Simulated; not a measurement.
A nudged elastic band was laid between two geometries of GaH$_{3}$O (5 atoms, charge 0, multiplicity 1).

Theory: RKS BLYP-D4/def2-TZVP.

```yaml
movable_images: 5
climbing_image: yes
spring: 5.0 eV/Å²
optimiser: quadratic models (default)
start_path: through a guess of the saddle point
force_threshold: 0.03 eV/Å
iteration_limit: 60
end_points: relaxed
```

First end point:

```xyz
5
Properties=species:S:1:pos:R:3
Ga -0.517 0.225 0.018
O 1.155 -0.323 0.486
H -0.995 -0.077 -1.451
H -1.267 0.945 1.188
H 1.624 -0.770 -0.240
```

Last end point:

```xyz
5
Properties=species:S:1:pos:R:3
Ga -0.982 1.450 0.270
O 0.714 -0.227 -0.655
H 0.414 -0.870 -1.322
H -0.600 0.236 1.482
H 0.455 -0.589 0.225
```

What changes between the two ends?

Bonds broken: Ga1–O2, Ga1–H3. Bonds formed: O2–H3. GaH3O becomes GaH + H2O.

What energy profile does the band end with?

The forces met the threshold. The highest image is number 2 of 0 to 6, 2.25 eV above the first end and 1.39 eV above the last; the last end lies 0.85 eV above the first. Neighbouring images differ by up to 1.5 eV, so the band resolves the path poorly. A vibrational analysis at the climbing image gives one clearly imaginary mode, 1258i cm⁻¹: a first-order saddle point. The orbitals stay closed-shell, which can raise the energy where a bond breaks towards radicals; this wasn't checked here.

| image | path coordinate (Å) | energy (eV) | Ga1–O2 (Å) | Ga1–H3 (Å) | O2–H3 (Å) |
| --- | --- | --- | --- | --- | --- |
| 0 | 0.00 | 0.00 | 1.82 | 1.57 | 2.90 |
| 1 | 0.80 | 0.77 | 1.84 | 1.55 | 2.33 |
| 2 | 1.60 | 2.25 | 2.07 | 1.66 | 1.45 |
| 3 | 2.18 | 1.16 | 2.38 | 2.14 | 1.01 |
| 4 | 2.75 | 0.91 | 2.48 | 2.80 | 0.97 |
| 5 | 3.33 | 0.87 | 2.49 | 3.08 | 0.97 |
| 6 | 3.90 | 0.85 | 2.56 | 3.14 | 0.97 |

What is the geometry of the highest image?


```xyz
5
Properties=species:S:1:pos:R:3
Ga -0.963 0.471 -0.011
O 0.974 -0.135 -0.390
H -0.194 -0.374 -1.212
H -1.204 0.920 1.517
H 1.387 -0.881 0.097
```

The run took 3.4 min on 2 threads of Arm Neoverse N1 (shared host), peak memory 0.14 GiB.
